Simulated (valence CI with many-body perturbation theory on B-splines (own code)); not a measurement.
Forbidden lines of Rf LIV

Calculated by configuration interaction combined with many-body perturbation theory (CI+MBPT): five valence electrons over a frozen Dirac-Fock core [Kr] 4d10, a basis of 7 s, 7 p, 7 d, 7 f, 4 g, 2 h functions for each j, with the one-electron correlation potential Σ1, the two-electron term Σ2, the three-electron term Σ3, Breit, model QED; selected CI, second order for the rest, scaled by the run's own slope (own B-spline code, finite nucleus).

No measured spectrum was set against this ion. As an estimate, large intervals hold to a few tenths of a per cent, small ones and those within an open d or f shell to about a per cent. Among the levels kept, up to 910 cm⁻¹ of a level comes from second order outside the variational space, and about a tenth of that is noise between levels of different J, which matters for small intervals. Only levels of the ground parity were solved; by the run's estimate the other parity begins above the list, which can be wrong where configurations are misplaced. The start configuration was taken from a lighter ion of the sequence.

Lines 1 to 50 of 120 in falling wavelength, among levels below 1232700 cm⁻¹, chosen from the decays that carry over 1 % of a level's rate. Wavelengths and rates use the calculated energies. S is in atomic units (e²a₀⁴ for E2 and M2, e²a₀⁶ for E3), for M1 in squared Bohr magnetons. Weak lines are less certain than strong ones. Lines between different terms over intervals too small for the method are left out, as are lines whose strength nearly cancels. Where a level lies close to another of its J and parity, the split of strength between their lines is uncertain.

Levels are named by their leading jj configuration (3d3/2^4 stands for four electrons in 3d with j = 3/2), which in mixed levels can hold well under half, so a name can repeat and another be missing. Letters in brackets count levels of one name in rising energy.

```csv
λ vac (nm),Upper,Lower,Type,A (s⁻¹),S (a.u.)
13850,(4f5/2^3 4f7/2^2) J=21/2,(4f5/2^3 4f7/2^2) J=19/2,M1,3.08e-03,6.68e+00
1679,(4f5/2^4 4f7/2) J=13/2,(4f5/2^4 4f7/2) J=11/2 [a],M1,2.68e+00,6.60e+00
1051,(4f5/2^3 4f7/2^2) J=17/2 [b],(4f5/2^3 4f7/2^2) J=15/2 [b],M1,7.35e+00,5.69e+00
772.4,(4f5/2^4 4f7/2) J=11/2 [a],(4f5/2^4 4f7/2) J=9/2 [a],M1,3.46e+01,7.10e+00
555.6,(4f5/2^4 4f7/2) J=1/2,(4f5/2^4 4f7/2) J=3/2 [a],M1,2.62e+02,3.34e+00
467.7,(4f5/2^4 4f7/2) J=3/2 [b],(4f5/2^4 4f7/2) J=5/2 [b],M1,9.36e+01,1.42e+00
414.5,(4f5/2^4 4f7/2) J=9/2 [b],(4f5/2^4 4f7/2) J=7/2 [b],M1,2.34e+02,6.19e+00
367.2,(4f5/2^4 4f7/2) J=13/2,(4f5/2^4 4f7/2) J=15/2,M1,1.76e+02,4.53e+00
338.1,(4f5/2^4 4f7/2) J=11/2 [b],(4f5/2^4 4f7/2) J=9/2 [b],M1,2.59e+02,4.46e+00
316.3,(4f5/2^3 4f7/2^2) J=19/2,(4f5/2^3 4f7/2^2) J=17/2 [a],M1,4.20e+02,9.84e+00
258.6,(4f5/2^3 4f7/2^2) J=17/2 [b],(4f5/2^3 4f7/2^2) J=17/2 [a],M1,1.50e+01,1.73e-01
238.1,(4f5/2^4 4f7/2) J=5/2 [b],(4f5/2^4 4f7/2) J=7/2 [b],M1,6.82e+02,2.05e+00
219.6,(4f5/2^4 4f7/2) J=9/2 [b],(4f5/2^4 4f7/2) J=11/2 [a],M1,3.56e+02,1.40e+00
185.3,(4f5/2^4 4f7/2) J=9/2 [a],(4f5/2^4 4f7/2) J=7/2 [a],M1,3.43e+03,8.09e+00
179.9,(4f5/2^3 4f7/2^2) J=17/2 [b],(4f5/2^3 4f7/2^2) J=15/2 [a],M1,1.30e+01,5.03e-02
171.7,(4f5/2^3 4f7/2^2) J=13/2 [c],(4f5/2^3 4f7/2^2) J=11/2 [a],M1,1.70e+03,4.47e+00
171.0,(4f5/2^4 4f7/2) J=9/2 [b],(4f5/2^4 4f7/2) J=9/2 [a],M1,4.66e+02,8.63e-01
145.7,(4f5/2^3 4f7/2^2) J=9/2 [c],(4f5/2^3 4f7/2^2) J=9/2 [a],M1,1.82e+03,2.09e+00
144.6,(4f5/2^4 4f7/2) J=11/2 [b],(4f5/2^4 4f7/2) J=13/2,M1,1.24e+03,1.66e+00
137.3,(4f5/2^3 4f7/2^2) J=5/2 [c],(4f5/2^3 4f7/2^2) J=3/2 [a],M1,4.02e+03,2.31e+00
133.1,(4f5/2^4 4f7/2) J=11/2 [b],(4f5/2^4 4f7/2) J=11/2 [a],M1,5.39e+02,5.66e-01
132.5,(4f5/2^4 4f7/2) J=7/2 [b],(4f5/2^4 4f7/2) J=5/2 [a],M1,7.23e+03,4.99e+00
113.5,(4f5/2^4 4f7/2) J=11/2 [b],(4f5/2^4 4f7/2) J=9/2 [a],M1,4.15e+02,2.70e-01
113.3,(4f5/2^3 4f7/2^2) J=15/2 [c],(4f5/2^3 4f7/2^2) J=15/2 [a],M1,2.03e+03,1.75e+00
113.2,(4f5/2^4 4f7/2) J=7/2 [b],(4f5/2^4 4f7/2) J=7/2 [a],M1,4.07e+03,1.75e+00
110.0,(4f5/2^3 4f7/2^2) J=9/2 [d],(4f5/2^3 4f7/2^2) J=9/2 [a],M1,2.77e+03,1.37e+00
91.32,(4f5/2^4 4f7/2) J=5/2 [b],(4f5/2^4 4f7/2) J=3/2 [a],M1,4.86e+03,8.23e-01
89.27,(4f5/2^3 4f7/2^2) J=13/2 [a],(4f5/2^4 4f7/2) J=11/2 [b],M1,2.86e+03,1.05e+00
88.93,(4f5/2^4 4f7/2) J=9/2 [b],(4f5/2^4 4f7/2) J=7/2 [a],M1,3.33e+03,8.69e-01
88.59,(4f5/2^4 4f7/2) J=3/2 [b],(4f5/2^4 4f7/2) J=1/2,M1,5.11e+02,5.27e-02
85.72,(4f5/2^3 4f7/2^2) J=7/2 [b],(4f5/2^4 4f7/2) J=5/2 [b],M1,5.37e+03,1.00e+00
85.14,(4f5/2^4 4f7/2) J=5/2 [b],(4f5/2^4 4f7/2) J=5/2 [a],M1,3.75e+03,5.15e-01
76.73,(4f5/2^4 4f7/2) J=5/2 [b],(4f5/2^4 4f7/2) J=7/2 [a],M1,3.03e+03,3.04e-01
76.40,(4f5/2^4 4f7/2) J=3/2 [b],(4f5/2^4 4f7/2) J=3/2 [a],M1,7.88e+02,5.22e-02
74.37,(4f5/2^3 4f7/2^2) J=11/2 [a],(4f5/2^4 4f7/2) J=9/2 [b],M1,7.07e+03,1.29e+00
74.33,(4f5/2^3 4f7/2^2) J=7/2 [b],(4f5/2^4 4f7/2) J=9/2 [b],M1,7.20e+03,8.77e-01
72.03,(4f5/2^4 4f7/2) J=3/2 [b],(4f5/2^4 4f7/2) J=5/2 [a],M1,6.61e+02,3.67e-02
71.66,(4f5/2^3 4f7/2^2) J=9/2 [b],(4f5/2^4 4f7/2) J=11/2 [b],M1,8.75e+03,1.19e+00
71.32,(4f5/2^3 4f7/2^2) J=3/2 [b],(4f5/2^4 4f7/2) J=3/2 [b],M1,1.85e+04,9.93e-01
70.45,(4f5/2^3 4f7/2^2) J=5/2 [b],(4f5/2^4 4f7/2) J=5/2 [b],M1,1.28e+04,9.95e-01
63.64,(4f5/2^3 4f7/2^2) J=7/2 [a],(4f5/2^4 4f7/2) J=7/2 [b],M1,2.05e+04,1.57e+00
63.03,(4f5/2^3 4f7/2^2) J=7/2 [b],(4f5/2^4 4f7/2) J=7/2 [b],M1,1.52e+04,1.13e+00
61.89,(4f5/2^3 4f7/2^2) J=3/2 [b],(4f5/2^4 4f7/2) J=5/2 [b],M1,2.86e+04,1.00e+00
60.60,(4f5/2^3 4f7/2^2) J=7/2 [c],(4f5/2^4 4f7/2) J=9/2 [b],M1,3.26e+03,2.15e-01
59.12,(4f5/2^3 4f7/2^2) J=9/2 [b],(4f5/2^4 4f7/2) J=9/2 [b],M1,7.19e+04,5.51e+00
59.10,(4f5/2^3 4f7/2^2) J=15/2 [a],(4f5/2^4 4f7/2) J=13/2,M1,2.64e+04,3.24e+00
58.96,(4f5/2^3 4f7/2^2) J=9/2 [a],(4f5/2^4 4f7/2) J=9/2 [a],M1,4.01e+04,3.05e+00
58.01,(4f5/2^3 4f7/2^2) J=11/2 [c],(4f5/2^4 4f7/2) J=11/2 [b],M1,1.24e+05,1.08e+01
57.99,(4f5/2^3 4f7/2^2) J=9/2 [d],(4f5/2^4 4f7/2) J=11/2 [b],M1,1.37e+04,9.87e-01
55.64,(4f5/2^3 4f7/2^2) J=9/2 [c],(4f5/2^4 4f7/2) J=9/2 [b],M1,3.06e+03,1.95e-01
```

The run behind this took 5.7 min of wall time on one thread of Intel Xeon at 2.3 GHz. The host was shared with other jobs.
